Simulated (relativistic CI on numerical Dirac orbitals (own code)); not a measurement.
**Radial parameters of Th83+**

Computed by Dirac-Coulomb-Breit CI, separate exchange-only KLI orbitals for each configuration, model QED, unscaled Slater integrals (own radial code, finite nucleus).

Slater integrals F^k, G^k are unscaled and averaged over j, outside the closed core 1s2; ζ comes from projecting the Hamiltonian with its Breit term on Σ l·s of the shell.

- 2s2 2p3: F^2(2p,2p) = 1.7647e+06, ζ(2p) = 1.9333e+07 cm⁻¹; <r>(2p) = 0.05223, <r^2>(2p) = 0.003363 (bohr units).
- 2s 2p4: F^2(2p,2p) = 1.7636e+06, G^1(2s,2p) = 1.9526e+06, ζ(2p) = 1.931e+07 cm⁻¹; <r>(2s) = 0.05698, <r^2>(2s) = 0.003904, <r>(2p) = 0.05227, <r^2>(2p) = 0.003367 (bohr units).
- 2p5: ζ(2p) = 1.9288e+07 cm⁻¹; <r>(2p) = 0.05232, <r^2>(2p) = 0.003374 (bohr units).

Averages of the first 10 configurations, taken without configuration mixing, which lowers the lowest level and can move excited configurations by several eV; other configurations of the list can lie among them:

```csv
Configuration,Parity,States,Average energy above the lowest level (eV)
2s2 2p3,odd,20,3580.6
2s 2p4,even,30,6485.3
2p5,odd,6,9471.1
2s2 2p2 3s,even,30,17744.9
2p4 3s,even,30,23554.9
2s2 2p2 3p,odd,90,18598.6
2p4 3p,odd,90,24391.0
2s2 2p2 3d,even,150,19223.5
2p4 3d,even,150,25016.8
2s 2p3 3s,odd,80,20609.1
```

The run behind this needed 1.4 s on one thread (processor not recorded).
